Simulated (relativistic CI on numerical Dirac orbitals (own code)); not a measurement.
**One change at a time: Mc⁴⁵⁺**

Base calculation: Dirac-Coulomb-Breit CI, separate exchange-only KLI orbitals for each configuration, a model potential for QED, unscaled Slater integrals.

CI space (outside the closed core [Kr] 4d10 4f14): 5s²5p⁶5d², 5s²5p⁶5d5f, 5s²5p⁵5d³, 5s²5p⁶5d5g, 5s²5p⁶5d6s, 5s²5p⁵5d²5f, 5s5p⁶5d³, 5s²5p⁶5f6s, 5s²5p⁵5d²5g, 5s²5p⁶5d6p, 5s5p⁶5d²5f, 5s²5p⁶5f5g, 5s²5p⁶5f², 5s²5p⁵5f³, 5s²5p⁶6s², 5s²5p⁵5f6s². Double excitations out of closed p, d and f shells are left out; levels of such configurations are missing from the list, as are those of other unlisted configurations, and high levels can miss mixing partners. These lack a partner that the ground configuration has and come out too high: 5s²5p⁵5d²5g, 5s5p⁶5d²5f.

Variants: (1) valence Slater integrals scaled by 0.9; (2) only the first configuration; (3) one mean potential for all configurations. Shifts of the energy above 5s²5p⁶5d² ³F2, in cm⁻¹, for the lowest level and the first level of each name with at least 55 % of one term (blank where a level changes its place among those of its configuration and J or its character, or is not in the variant):

```tsv
Level	Base	Δ(1)	Δ(2)	Δ(3)
5s²5p⁶5d² ³F2	0	0	0	0
5s²5p⁶5d² ³P0	65284	-6153	+1247	-4
5s²5p⁶5d² ³F3	381116	+1022	-18	-39
5s²5p⁶5d² ³P1	419542	-2621	+1599	-38
5s²5p⁶5d² ¹G4	421454	-2776	+1763	-39
5s²5p⁶5d² ³F4	785116	-182	+842	-77
5s²5p⁶5d² ¹S0	877420	-9691	-1963	-77
5s²5p⁶5d5f ³H°4	2173947	+4841		-1610
5s²5p⁵5d³ ³P°1	2219882	+1986		-2063
5s²5p⁵5d³ ³I°7	2226298	+1252		-2064
```

At this charge energies of transitions that change n are usually good to better than 1 %, and those within a shell (Δn = 0) to a few per cent.

Ionisation energy from the two ground configurations alone: base 1776.61 eV.

LS names give the leading component of a level, which can be under half, so a name can repeat, a term be missing and a line seem to break the LS rules.

Time and hardware: 4 timed runs behind this needed 0.09 to 1.7 s of wall time each, on one thread of Arm Neoverse V2. The hosts were shared with other jobs, which can slow a run.
